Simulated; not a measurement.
The numbers below are computed, except where a source is named.
Removal energies from neutral actinium, [Rn] 6d1 7s2, by Delta-SCF beside the eigenvalue of the level emptied. Code: a radial shooting solver on a logarithmic mesh with Libxc functionals. Model: scalar-relativistic Kohn-Sham, LDA (Slater exchange, Perdew-Wang correlation), spin-polarised, spherical densities, finite nucleus; Fermi nuclear charge, rms radius of each element as measured or else 0.836 A^(1/3) + 0.57 fm. Open shells are filled with parallel spins first.

| removed from | final configuration | Delta-SCF (eV) | -eigenvalue (eV) |
|---|---|---|---|
| 6d | [Rn] 7s2 | 5.369 | 2.536 |
| 7s | [Rn] 6d1 7s1 | 6.087 | 3.901 |
| 6p | [Hg] 6p5 6d1 7s2 | 24.145 | 20.102 |
| 6s | [Xe] 4f14 5d10 6s1 6p6 6d1 7s2 | 45.408 | 40.671 |

Timing: 5 timed runs behind this needed 0.39 to 5.3 s of wall time each (median 0.41 s), on one thread (processor not recorded).
